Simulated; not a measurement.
Reaction (ligand exchange at a B–O bond): `CCOBF` + `C[NH][GeH3]` → `C[N]([GeH3])BF` + `CCO`

Gas-phase electronic energies from the program, PBE0-D4/def2-TZVP geometries. CCSD(T)/CBS adds triple-zeta CCSD(T) − MP2 to the extrapolated MP2 energy (def2 sets, frozen cores). DFT in def2-TZVPP. For Ge outer-core shells are correlated without core-valence functions, which leaves a few kJ/mol of doubt a bond. Scalar relativity is left out up to krypton. One conformer a species, not always the lowest.

**Question.** Is it downhill or uphill in electronic energy at CCSD(T)/CBS, and by how much? (An estimate is asked.)

**Answer.** The program gave: Uphill: ΔE = +2.0 kcal/mol.

**Question.** What do these levels give: BLYP-D4, r2SCAN, SCS-MP2/def2-TZVPP, CCSD/def2-TZVPP, SCS-MP2/def2-QZVPP, CCSD/CBS(def2)? (Best estimate.)

**Answer.** The program gave: BLYP-D4 2.6, r2SCAN 2.7, SCS-MP2/def2-TZVPP 2.2, CCSD/def2-TZVPP 2.2, SCS-MP2/def2-QZVPP 2.4, CCSD/CBS(def2) 2.4 kcal/mol.

Largest T1 diagnostic among the species: 0.012.

In def2-TZVPP, CCSD(T) changes the Hartree–Fock value by −3.3 kcal/mol (the triples alone add −0.4 kcal/mol) and MP2 changes it by −3.6 kcal/mol. The D4 term adds −0.9 kcal/mol with B3LYP and −0.5 kcal/mol with PBE0; it sums over pairs of atoms, weighted by their polarisabilities, and B3LYP, whose exchange is more repulsive, gets the larger term.

B3LYP here is the variant with VWN-RPA as its local correlation; programs differ in this.

Wall-clock times of runs on species here (9 to 12 atoms): BLYP-D4/def2-TZVPP single point (4 runs), 1.6 to 2.9 s each; MP2/def2-QZVPP single point (4 runs), 15 to 35 s each; PBE0-D4/def2-TZVP relaxation (4 runs), 14 to 42 s each; CCSD(T)/def2-TZVPP single point (4 runs), 30 s to 3.3 min each. They ran on 2 to 4 threads of Intel Xeon Platinum 8488C (where recorded). Some hosts were shared, so the times are rough. The program was a development build.
